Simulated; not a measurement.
Born–Oppenheimer molecular dynamics of GaH4N (6 atoms, charge 0, multiplicity 1). It starts at the highest image of a converged band. Of that band: Beside the main top the profile has a ripple of under 15 meV (maxima at images 2, 6), which may be a very shallow well or noise. Neighbouring images differ by up to 2.3 eV, so the band resolves the path poorly. A vibrational analysis at the climbing image gives one clearly imaginary mode, 1334i cm⁻¹: a first-order saddle point.

Method: RKS B3LYP-D4/def2-SVP.

- ensemble: NVE (velocity Verlet)
- time step: 0.5 fs
- steps asked: 200
- starting velocities drawn for: 100 K
- seed: 6116

First frame:

```xyz
6
Properties=species:S:1:pos:R:3
Ga 0.371 0.200 -0.605
H 0.402 -0.233 1.251
H 1.525 0.129 0.404
N -1.401 0.005 -0.863
H -2.065 -0.260 -0.146
H -1.826 0.158 -1.770
```

(1) How far do the bonds stretch over the last three quarters of this one trajectory? (Pairs bonded in most of those frames.)

## Answers

(1) 
```
  bond  mean (Å)  spread (Å)  shortest  longest
Ga1–H2     1.627       0.117      1.47     1.89
Ga1–H3     1.668       0.150      1.37     1.92
Ga1–N4     1.845       0.060      1.74     1.98
 N4–H5     1.027       0.019      0.99     1.08
 N4–H6     1.028       0.024      0.99     1.10
```

Mean temperature of the second half: 2745 K. The conserved energy stayed within 0.56 meV per atom of its start (net change -0.16 meV per atom), so the integration is sound. The system heated up, since it started high on the potential surface and ran downhill. A run of 0.1 ps of so small a system gives no equilibrium averages. The orbitals stay closed-shell, which can raise the energy where a bond breaks towards radicals; this wasn't checked here.

Run time: 5.1 min on 1 thread of Arm Neoverse V2 (shared host), peak memory 0.12 GiB.
